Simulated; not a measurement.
The numbers below are computed, except where a source is named.
Species: Lr II. Configuration: [Rn] 5f14 7s2. Level of theory: Dirac Kohn-Sham, PBEsol, spin-unpolarised, spherical densities, finite nucleus; Fermi nuclear charge, rms radius 5.95 fm (estimated from 0.836 A^(1/3) + 0.57 fm) (a radial shooting solver on a logarithmic mesh with Libxc functionals).

Normalised radial functions P(r) = r R(r) (large component), r in bohr:

r	6p3/2
0.001078	0.0021
0.001729	0.0049
0.002772	0.0111
0.004444	0.0244
0.007124	0.0506
0.01151	0.0962
0.01846	0.1528
0.02959	0.1732
0.04744	0.0614
0.07606	-0.1771
0.1229	-0.1701
0.1971	0.2595
0.3159	0.1097
0.5065	-0.4819
0.812	0.1854
1.312	0.9298
2.104	0.5950
3.373	0.1336
5.407	0.0080
8.669	0.0001

6p3/2: eigenvalue -33.846 eV, 4 radial nodes at r = 0.0541, 0.151, 0.340, 0.750 bohr, <r> = 1.58 bohr, 90 % of the charge inside 2.30 bohr.

Time and hardware: the calculation behind this took 0.22 s (wall time) on one thread (processor not recorded).
